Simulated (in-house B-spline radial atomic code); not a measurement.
A run on neutral lithium (an excited or competing configuration) that did not converge. Method: scalar-relativistic (X2C) wB97X, spin-polarised, spherical fractional occupations, Fermi nucleus of rms radius 2.444 fm; computed with an all-electron radial atomic-structure program (B-spline basis). In the input, 2p2,3 would mean two up and three down electrons.

Command:
```bash
python run_scf.py task.json out
```
Settings (nuclear radius in fm, mass in u):
```
Z                3
configuration    1s2 3d0,1
hamiltonian      x2c
method           wb97x
spin_polarised   True
nucleus          fermi
rms_radius       2.444
atomic_mass      7.016
speed_of_light   137.035999084
```

First and last ten iterations of the last attempt (damped for 15 steps, keeping 80 % of the old Fock matrix, then DIIS):
```
 iter        energy (Eh)    residual
    1          -7.169929    6.51e-02
    2          -7.314810    9.48e-03
    3          -7.316424    7.51e-03
    4          -7.317117    5.96e-03
    5          -7.317403    4.73e-03
    6          -7.317593    3.75e-03
    7          -7.317868    2.98e-03
    8          -7.317774    2.37e-03
    9          -7.318044    2.13e-03
   10          -7.317791    2.56e-03
  111          -7.318271    1.70e-03
  112          -7.318278    7.74e-04
  113          -7.318284    1.49e-03
  114          -7.318304    1.81e-03
  115          -7.318304    2.03e-03
  116          -7.318302    1.94e-03
  117          -7.318256    1.67e-03
  118          -7.318251    1.94e-03
  119          -7.318337    1.36e-03
  120          -7.318317    1.36e-03
 not converged after 120 iterations
```

The smallest residual met was 5.4e-04; the threshold is about 1e-07. No energy from this run should be used. Cost of the run: 9.5 s on 1 thread of Intel(R) Xeon(R) Platinum 8259CL CPU @ 2.50GHz (shared host).
